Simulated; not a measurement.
Born–Oppenheimer molecular dynamics of AsBFH₅OSi (10 atoms, charge 0, multiplicity 1). It starts at the highest image of a converged band. Of that band: Beside the main top the profile has a ripple of under 15 meV (maxima at images 1, 5), which may be a very shallow well or noise. Neighbouring images differ by up to 1.3 eV, so the band resolves the path poorly. A vibrational analysis at the climbing image gives one clearly imaginary mode, 1278i cm⁻¹: a first-order saddle point.

Level of theory: RKS revPBE/def2-SVP.

| Quantity | Value |
| --- | --- |
| ensemble | NVE (velocity Verlet) |
| time step | 0.5 fs |
| steps asked | 200 |
| starting velocities drawn for | 300 K |
| seed | 5484 |

Frames 5 fs apart, positions in Å, forces in eV/Å.

Velocities at 0.0 fs (Å/ps):

```
O -2.17 2.13 0.10
Si -2.15 2.25 0.17
B -5.65 -0.93 1.65
F 1.01 -4.68 -1.71
As 2.17 0.01 0.76
H -5.51 -9.58 23.81
H 19.59 -14.61 -24.26
H -15.11 -8.63 -15.79
H -21.47 26.77 -22.12
H -3.33 6.91 -10.37
```

```xyz
10
Properties=species:S:1:pos:R:3:forces:R:3 time_fs=0.0 energy_less_start_eV=0.000 T=300
O -2.483 0.628 0.470 0.00 0.00 0.00
Si -0.962 -0.610 0.278 0.00 0.00 0.00
B 0.702 0.470 -0.075 0.00 0.00 0.00
F 0.595 1.748 -0.514 0.00 0.00 0.00
As 2.608 -0.313 0.124 0.00 0.00 0.00
H -2.248 1.450 -0.016 0.00 0.00 0.00
H -0.893 -1.268 1.637 0.00 0.00 0.00
H -2.401 -0.305 -0.444 0.00 0.00 0.00
H 2.999 -0.083 -1.348 0.00 0.00 0.00
H 2.167 -1.769 -0.110 0.00 0.00 0.00
10
Properties=species:S:1:pos:R:3:forces:R:3 time_fs=5.0 energy_less_start_eV=0.080 T=223
O -2.495 0.632 0.475 0.28 0.45 0.06
Si -0.974 -0.598 0.277 -1.03 0.33 -0.69
B 0.676 0.465 -0.066 0.56 -0.23 0.02
F 0.600 1.725 -0.523 -0.10 0.40 -0.08
As 2.619 -0.313 0.127 -0.19 0.39 -0.81
H -2.248 1.499 0.046 -0.13 -0.59 0.23
H -0.801 -1.353 1.548 -0.14 -0.12 0.39
H -2.437 -0.355 -0.508 0.77 -0.24 0.15
H 2.884 0.037 -1.409 -0.05 -0.27 0.77
H 2.150 -1.744 -0.165 0.02 -0.12 -0.05
10
Properties=species:S:1:pos:R:3:forces:R:3 time_fs=10.0 energy_less_start_eV=-0.092 T=390
O -2.504 0.638 0.484 0.37 -0.61 1.26
Si -0.995 -0.583 0.272 -1.39 0.34 0.49
B 0.662 0.455 -0.058 0.97 -0.12 -0.16
F 0.603 1.708 -0.533 -0.14 0.38 -0.01
As 2.629 -0.311 0.128 -0.71 -0.09 0.21
H -2.253 1.494 0.116 0.27 0.73 -0.29
H -0.744 -1.452 1.524 -0.36 0.32 -0.37
H -2.307 -0.474 -0.560 0.61 -1.05 -0.77
H 2.765 0.104 -1.328 0.25 0.00 -0.39
H 2.141 -1.740 -0.230 0.12 0.12 0.04
10
Properties=species:S:1:pos:R:3:forces:R:3 time_fs=15.0 energy_less_start_eV=-1.166 T=1428
O -2.505 0.640 0.507 2.10 0.37 0.32
Si -1.028 -0.564 0.270 -2.93 2.05 0.54
B 0.669 0.442 -0.053 0.93 0.07 -0.47
F 0.605 1.694 -0.542 -0.11 0.10 0.17
As 2.637 -0.310 0.130 -0.64 0.05 0.20
H -2.225 1.548 0.173 -0.22 -1.10 0.57
H -0.766 -1.494 1.434 -0.30 -0.04 -0.14
H -2.032 -0.843 -0.790 0.82 -1.51 -0.88
H 2.699 0.167 -1.314 0.30 0.03 -0.37
H 2.157 -1.717 -0.287 0.06 -0.01 0.05
10
Properties=species:S:1:pos:R:3:forces:R:3 time_fs=20.0 energy_less_start_eV=-1.929 T=2164
O -2.478 0.637 0.539 1.48 -3.10 0.34
Si -1.086 -0.531 0.270 -2.36 0.44 -2.11
B 0.695 0.430 -0.058 -0.05 0.09 -0.21
F 0.606 1.682 -0.550 0.04 0.12 0.15
As 2.643 -0.309 0.131 -0.38 0.48 -0.84
H -2.199 1.508 0.292 0.53 1.37 -0.41
H -0.863 -1.542 1.326 -0.31 -0.17 0.53
H -1.558 -1.481 -1.141 0.79 1.26 1.86
H 2.704 0.227 -1.369 0.27 -0.33 0.67
H 2.187 -1.697 -0.334 0.00 -0.16 0.02
10
Properties=species:S:1:pos:R:3:forces:R:3 time_fs=25.0 energy_less_start_eV=-1.333 T=1590
O -2.427 0.606 0.572 0.61 0.83 -0.56
Si -1.161 -0.494 0.256 2.00 -2.26 -0.91
B 0.719 0.420 -0.067 -1.11 -0.09 0.13
F 0.607 1.672 -0.555 0.19 0.27 0.01
As 2.647 -0.306 0.131 -0.32 -0.18 -0.11
H -2.125 1.551 0.385 -0.47 -1.42 0.13
H -1.037 -1.604 1.314 -0.42 0.66 -0.02
H -0.924 -1.873 -1.129 -0.84 2.11 1.36
H 2.774 0.222 -1.304 0.31 -0.01 -0.15
H 2.220 -1.706 -0.372 0.07 0.09 0.12
10
Properties=species:S:1:pos:R:3:forces:R:3 time_fs=30.0 energy_less_start_eV=-0.898 T=1169
O -2.372 0.575 0.600 -2.69 0.43 -0.01
Si -1.219 -0.476 0.233 5.69 -3.95 0.03
B 0.720 0.409 -0.073 -1.52 0.09 0.47
F 0.611 1.665 -0.561 0.26 0.28 -0.15
As 2.651 -0.303 0.130 -0.28 -0.30 0.34
H -2.102 1.472 0.468 0.18 1.51 -0.39
H -1.303 -1.535 1.313 -0.16 0.29 0.11
H -0.477 -1.785 -0.802 -1.79 1.52 0.01
H 2.917 0.213 -1.267 0.25 0.13 -0.46
H 2.267 -1.702 -0.385 0.06 -0.02 0.07
10
Properties=species:S:1:pos:R:3:forces:R:3 time_fs=35.0 energy_less_start_eV=-0.378 T=665
O -2.351 0.563 0.625 -2.66 3.75 -0.71
Si -1.232 -0.489 0.211 3.88 -1.08 3.26
B 0.690 0.401 -0.069 -0.68 0.69 0.93
F 0.617 1.662 -0.569 0.14 0.15 -0.29
As 2.654 -0.302 0.130 -0.07 0.25 -0.63
H -2.095 1.516 0.491 -0.42 -0.80 -0.10
H -1.604 -1.407 1.340 0.36 -0.47 0.12
H -0.420 -1.388 -0.508 -0.31 -2.04 -3.23
H 3.108 0.221 -1.305 -0.26 -0.27 0.67
H 2.328 -1.704 -0.384 0.03 -0.19 -0.03
10
Properties=species:S:1:pos:R:3:forces:R:3 time_fs=40.0 energy_less_start_eV=-1.222 T=1478
O -2.369 0.595 0.640 -1.13 1.11 -0.89
Si -1.211 -0.514 0.215 2.01 -0.91 2.16
B 0.644 0.406 -0.045 0.57 0.42 0.29
F 0.625 1.661 -0.579 -0.27 -0.18 0.07
As 2.656 -0.300 0.128 -0.49 -0.30 0.10
H -2.151 1.524 0.467 -0.04 0.37 -0.29
H -1.810 -1.374 1.367 1.07 -0.51 -0.80
H -0.499 -1.348 -0.876 -1.43 -0.20 -0.79
H 3.247 0.181 -1.220 -0.31 0.03 0.06
H 2.397 -1.738 -0.384 0.02 0.16 0.10
10
Properties=species:S:1:pos:R:3:forces:R:3 time_fs=45.0 energy_less_start_eV=-1.058 T=1323
O -2.403 0.646 0.642 0.73 -0.49 -0.79
Si -1.176 -0.543 0.238 -0.51 0.58 -1.27
B 0.612 0.420 -0.017 1.70 -0.12 -0.84
F 0.630 1.657 -0.589 -0.64 -0.35 0.50
As 2.657 -0.299 0.127 -0.95 -0.44 1.26
H -2.223 1.573 0.390 0.05 -0.15 -0.20
H -1.784 -1.465 1.243 0.68 -0.72 -0.09
H -0.811 -1.442 -1.490 -0.88 1.20 2.17
H 3.323 0.152 -1.132 -0.06 0.42 -0.80
H 2.469 -1.743 -0.366 -0.12 0.06 0.06
10
Properties=species:S:1:pos:R:3:forces:R:3 time_fs=50.0 energy_less_start_eV=-1.066 T=1331
O -2.428 0.690 0.634 1.59 -1.16 -0.60
Si -1.145 -0.567 0.252 -2.50 1.75 -2.33
B 0.615 0.432 -0.006 1.84 -0.61 -1.08
F 0.627 1.649 -0.593 -0.66 -0.10 0.53
As 2.655 -0.299 0.130 -0.26 0.43 0.32
H -2.284 1.597 0.254 0.15 -0.92 0.14
H -1.593 -1.715 1.087 0.37 -0.09 0.22
H -1.331 -1.272 -1.626 0.33 0.97 2.55
H 3.360 0.202 -1.183 -0.64 -0.06 0.34
H 2.514 -1.739 -0.336 -0.22 -0.20 -0.09
10
Properties=species:S:1:pos:R:3:forces:R:3 time_fs=55.0 energy_less_start_eV=-1.748 T=1988
O -2.431 0.711 0.618 1.42 -2.63 1.07
Si -1.135 -0.578 0.246 -3.01 1.52 -1.07
B 0.658 0.431 -0.017 1.02 -1.07 -0.80
F 0.616 1.640 -0.590 -0.41 0.28 0.33
As 2.652 -0.298 0.133 -0.22 0.12 0.31
H -2.295 1.516 0.117 0.41 0.56 -0.57
H -1.312 -1.967 0.975 0.23 1.28 -0.03
H -1.772 -0.885 -1.183 1.12 -0.19 0.63
H 3.264 0.248 -1.185 -0.36 -0.10 0.16
H 2.508 -1.765 -0.323 -0.20 0.22 -0.03
```

Of the whole run (100 fs, mean temperature of the second half 1452 K): The conserved energy stayed within 0.39 meV per atom of its start (net change -0.064 meV per atom), so the integration is sound. The kinetic energy rose, since the run started high on the potential surface and went downhill. A run of 0.1 ps of so small a system gives no equilibrium averages. The orbitals stay closed-shell, which can raise the energy where a bond breaks towards radicals; this wasn't checked here.

Run time: 2.5 min on 2 threads of AMD EPYC 9R45 96-Core Processor (Zen 5), with other jobs on the host, peak memory 0.18 GiB.
